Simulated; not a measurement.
Radius at which the density falls to 0.001 e/bohr^3 (bohr) across the periodic table, ions of charge +3 in their NIST ground configurations, period by period with the f blocks last; some elements are not shown. Calculated with a radial shooting solver on a logarithmic mesh with Libxc functionals: scalar-relativistic Kohn-Sham, PBE, spin-unpolarised, spherical densities, finite nucleus; Fermi nuclear charge, rms radius of each element as measured or else 0.836 A^(1/3) + 0.57 fm.

B 1.23  C 2.46  N 2.41  O 2.34  F 2.26  Ne 2.18
Mg 2.04  Al 1.98  Si 3.03  P 3.08  S 3.11  Cl 3.05  Ar 2.98
K 2.89  Ca 2.81  Sc 2.73  Ti 2.78  V 2.80  Cr 2.79  Mn 2.77  Fe 2.75  Co 2.72  Ni 2.68  Cu 2.65  Zn 2.62  Ga 2.58  Ge 3.04  As 3.15  Se 3.28  Br 3.29  Kr 3.26
Rb 3.21  Sr 3.15  Zr 3.25  Nb 3.30  Mo 3.30  Tc 3.27  Ru 3.23  Rh 3.18  Pd 3.13  Ag 3.08  Cd 3.03  In 2.98  Sn 3.33  Sb 3.45  Te 3.61  I 3.65  Xe 3.64
Cs 3.61  Ba 3.56  Lu 3.06  Hf 3.28  Ta 3.39  W 3.43  Re 3.43  Os 3.40  Ir 3.37  Pt 3.33  Au 3.29  Hg 3.25  Tl 3.20  Pb 3.38  Bi 3.46  Po 3.68  At 3.77  Rn 3.78
Fr 3.76  Ra 3.73  Lr 3.21  Rf 3.80  Db 3.60  Sg 3.64  Bh 3.65  Hs 3.77
La 3.50  Ce 3.46  Pr 3.42  Nd 3.39  Pm 3.35  Sm 3.31  Eu 3.28  Gd 3.25  Tb 3.22  Dy 3.19  Ho 3.16  Er 3.13  Tm 3.11  Yb 3.08
Ac 3.69  Th 3.67  Pa 3.64  U 3.60  Np 3.56  Pu 3.52  Am 3.48  Cm 3.44  Bk 3.41  Cf 3.37  Es 3.34  Fm 3.30  Md 3.27  No 3.24

Run times: 102 timed runs behind this needed 0.04 to 5.2 s of wall time each (median 0.16 s), on one thread (processor not recorded).
